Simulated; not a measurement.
Species: Tl2+. Configuration: [Xe] 4f14 5d10 6s1 (the NIST ground configuration). Calculated with a radial shooting solver on a logarithmic mesh with Libxc functionals: Dirac Kohn-Sham, HCTH/407, spin-unpolarised, spherical densities, finite nucleus; Fermi nuclear charge, rms radius 5.4759 fm.

Radial electron density D(r) = 4 pi r^2 rho(r):

r (bohr)   D(r) (e/bohr)
0.0007216          7.372
0.0009701          11.45
0.001304           17.51
0.001754           26.28
0.002358           38.43
0.003195           54.81
0.004296           73.96
0.005776           94.00
0.007765           110.6
0.01044            118.3
0.01415            114.7
0.01902            106.2
0.02558            107.9
0.03439            128.7
0.04623            150.3
0.06266            142.2
0.08424            120.8
0.1133             131.7
0.1523             139.7
0.2064             96.92
0.2775             82.24
0.373              94.43
0.5015             62.94
0.6743             31.40
0.9139             23.30
1.229              15.30
1.652              6.854
2.221              2.264
2.986             0.5317
4.047            0.07000
5.441           0.003501

D(r) has 4 maxima, at r = 0.0110, 0.0501, 0.139, 0.358 bohr, and minima at 0.0216, 0.0898, 0.256 bohr, inside which lie 2.03, 11.08, 30.15 electrons.

Run time: the calculation behind this needed 0.28 s (wall time) on one thread of Intel Xeon Platinum 8259CL. The host was shared, so the time is rough.
